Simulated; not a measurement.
The numbers below are computed, except where a source is named.
Ionisation of No2+, [Rn] 5f14, to No3+, [Rn] 5f13, under several functionals. Scalar-relativistic Kohn-Sham, spin-polarised, spherical densities, finite nucleus; open shells are filled with parallel spins first (spin-orbit coupling, left out, can overturn this in heavy ions); a radial shooting solver on a logarithmic mesh with Libxc functionals. Known Delta-SCF values: TASK exchange with Perdew-Wang LDA correlation 28.288 eV; SCAN 28.701 eV. What does MS2 meta-GGA give, and what is its highest occupied eigenvalue?

Answer. 28.567 eV by Delta-SCF; the 5f eigenvalue is -20.934 eV. NIST: 25.8 eV (semi-empirical).

Cost: 6 timed runs behind this took 0.32 to 0.48 s of wall time each (median 0.39 s), on one thread (processor not recorded).
